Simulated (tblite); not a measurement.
C9H7N.
SMILES with atom numbers: `[CH:1]#[C:2][C:3]#[C:4][CH2:5][n:6]1[cH:7][cH:8][cH:9][cH:10]1` (hydrogens: H11 on C1; H12, H13 on C5; H14 on C7; H15 on C8; H16 on C9; H17 on C10)

Computed with GFN2-xTB (tblite), gas phase: L-BFGS steps from a force-field or distance-geometry start until the largest atomic force falls under 0.01 eV/Å.

Step 0: E = -696.5576 eV
```
atom  x, y, z in Å  |  force x, y, z in eV/Å
C1      2.8580    3.6828    1.8881   -0.078  -0.101  -0.055
C2      2.4415    2.6514    1.4339   -1.417  -3.868  -1.580
C3      1.9374    1.3109    0.8754    1.573   4.363   1.778
C4      1.5229    0.2834    0.4178   -0.131  -0.638  -0.134
C5      1.0320   -0.9953   -0.1100   -0.725   0.330  -0.169
N6     -0.3988   -0.9540   -0.4182    0.185  -0.064   0.227
C7     -0.9419   -0.5898   -1.6242   -0.090  -0.148   0.620
C8     -2.3052   -0.7060   -1.5112   -0.197   0.060  -0.287
C9     -2.5929   -1.1646   -0.2037   -0.302   0.011   0.224
C10    -1.4001   -1.3071    0.4574    0.324   0.278  -0.636
H11     3.2018    4.6067    2.2825   -0.153  -0.437  -0.192
H12     1.1917   -1.8171    0.5920    0.128   0.135   0.238
H13     1.5482   -1.2496   -1.0367    0.237   0.128  -0.113
H14    -0.3175   -0.2784   -2.4517   -0.222  -0.099   0.294
H15    -3.0296   -0.4846   -2.2963    0.372  -0.150   0.451
H16    -3.5785   -1.3565    0.2275    0.560   0.111  -0.347
H17    -1.1761   -1.6202    1.4676   -0.066   0.088  -0.319
```

Step 1: E = -696.6448 eV
```
atom  x, y, z in Å  |  force x, y, z in eV/Å
C1      2.8569    3.6814    1.8874   -1.762  -4.347  -1.909
C2      2.4213    2.5962    1.4113    1.050   2.433   1.128
C3      1.9599    1.3732    0.9008   -1.410  -3.251  -1.510
C4      1.5210    0.2742    0.4159    2.034   4.957   2.276
C5      1.0217   -0.9906   -0.1124   -0.177   0.076  -0.049
N6     -0.3962   -0.9549   -0.4150   -0.056   0.019  -0.051
C7     -0.9432   -0.5919   -1.6154   -0.080  -0.020   0.213
C8     -2.3080   -0.7051   -1.5153    0.098  -0.113   0.321
C9     -2.5972   -1.1645   -0.2005    0.269   0.172  -0.216
C10    -1.3954   -1.3031    0.4483   -0.025   0.079  -0.094
H11     3.1997    4.6004    2.2797   -0.120  -0.330  -0.148
H12     1.1935   -1.8152    0.5954    0.068   0.220   0.108
H13     1.5516   -1.2478   -1.0383    0.114   0.140  -0.012
H14    -0.3206   -0.2798   -2.4475   -0.240  -0.117   0.345
H15    -3.0243   -0.4867   -2.2899    0.120  -0.061   0.139
H16    -3.5705   -1.3549    0.2226    0.186   0.029  -0.143
H17    -1.1770   -1.6189    1.4630   -0.070   0.115  -0.397
```

Step 2: E = -696.9440 eV
```
atom  x, y, z in Å  |  force x, y, z in eV/Å
C1      2.8416    3.6443    1.8710   -0.244  -0.489  -0.230
C2      2.4214    2.5928    1.4111    0.089   0.056   0.078
C3      1.9577    1.3728    0.8991   -0.377  -0.707  -0.375
C4      1.5373    0.3119    0.4342    0.376   0.924   0.490
C5      1.0157   -0.9879   -0.1139    0.348   0.757   0.318
N6     -0.3955   -0.9552   -0.4140    0.061   0.106  -0.067
C7     -0.9444   -0.5929   -1.6098   -0.038   0.053  -0.010
C8     -2.3084   -0.7057   -1.5144    0.170  -0.122   0.387
C9     -2.5968   -1.1630   -0.2010    0.361   0.172  -0.253
C10    -1.3937   -1.3007    0.4436   -0.132  -0.004   0.147
H11     3.1977    4.5950    2.2773   -0.496  -1.339  -0.577
H12     1.1948   -1.8125    0.5977    0.051   0.375   0.049
H13     1.5540   -1.2458   -1.0391    0.049   0.249   0.122
H14    -0.3240   -0.2814   -2.4428   -0.215  -0.105   0.316
H15    -3.0210   -0.4881   -2.2860    0.020  -0.027   0.020
H16    -3.5655   -1.3540    0.2192    0.036  -0.003  -0.062
H17    -1.1780   -1.6174    1.4577   -0.060   0.103  -0.353
```

Step 3: E = -697.0116 eV
```
atom  x, y, z in Å  |  force x, y, z in eV/Å
C1      2.8363    3.6334    1.8659   -0.251  -0.545  -0.248
C2      2.4195    2.5843    1.4086    0.053   0.008   0.045
C3      1.9548    1.3708    0.8967    0.327   1.031   0.399
C4      1.5445    0.3287    0.4435   -0.513  -1.234  -0.477
C5      1.0198   -0.9736   -0.1088    0.312   0.618   0.247
N6     -0.3940   -0.9535   -0.4146    0.099   0.131   0.101
C7     -0.9453   -0.5924   -1.6082    0.051   0.028   0.095
C8     -2.3059   -0.7077   -1.5082    0.002   0.044  -0.124
C9     -2.5912   -1.1598   -0.2049   -0.064  -0.002   0.136
C10    -1.3951   -1.3000    0.4444    0.122   0.089  -0.058
H11     3.1885    4.5701    2.2666   -0.341  -0.926  -0.400
H12     1.1961   -1.8055    0.5993    0.061   0.465   0.035
H13     1.5555   -1.2410   -1.0372    0.033   0.333   0.220
H14    -0.3285   -0.2836   -2.4363   -0.102  -0.038   0.141
H15    -3.0195   -0.4891   -2.2843    0.094  -0.057   0.113
H16    -3.5633   -1.3537    0.2171    0.141   0.021  -0.113
H17    -1.1793   -1.6153    1.4505   -0.024   0.033  -0.113
```

Question: Estimate the geometry and energy of step 4. (The exact step hangs on the optimiser's Hessian estimate; all steps are aligned on step 3, rigid shifts and turns removed.)

Answer: E = -697.0523 eV, largest force 2.710 eV/Å
```
atom  x, y, z in Å  |  force x, y, z in eV/Å
C1      2.8218    3.6015    1.8514    0.860   2.246   0.966
C2      2.4197    2.5777    1.4081   -0.902  -2.352  -0.999
C3      1.9561    1.3846    0.8998   -0.127  -0.196  -0.105
C4      1.5472    0.3344    0.4495   -0.240  -0.411  -0.174
C5      1.0283   -0.9474   -0.0994    0.063   0.001  -0.013
N6     -0.3905   -0.9494   -0.4132    0.129   0.190   0.203
C7     -0.9456   -0.5916   -1.6036    0.070   0.013   0.180
C8     -2.3033   -0.7091   -1.5038   -0.048   0.128  -0.358
C9     -2.5864   -1.1563   -0.2066   -0.232  -0.105   0.312
C10    -1.3940   -1.2971    0.4432    0.239   0.160  -0.193
H11     3.1726    4.5268    2.2478   -0.199  -0.548  -0.236
H12     1.1989   -1.7891    0.6021    0.083   0.505   0.049
H13     1.5583   -1.2296   -1.0315    0.035   0.406   0.284
H14    -0.3357   -0.2869   -2.4260    0.088   0.066  -0.124
H15    -3.0156   -0.4913   -2.2797    0.064  -0.050   0.072
H16    -3.5573   -1.3529    0.2122    0.080   0.006  -0.070
H17    -1.1812   -1.6122    1.4397    0.038  -0.058   0.207
```

The energy changes by -0.0407 eV. The first-order estimate −F·Δx gives -0.1233 eV and the mean of the old and new forces, exact on a quadratic surface, -0.0384 eV. The step makes an angle of 50° with the force vector and moves no atom by more than 0.050 Å.

What follows is the cost of the whole relaxation. On one thread of an Arm Neoverse V1, no GPU, shared host with 32 logical CPUs at a one-minute load of 7.1, this took 0.41 s of wall time.
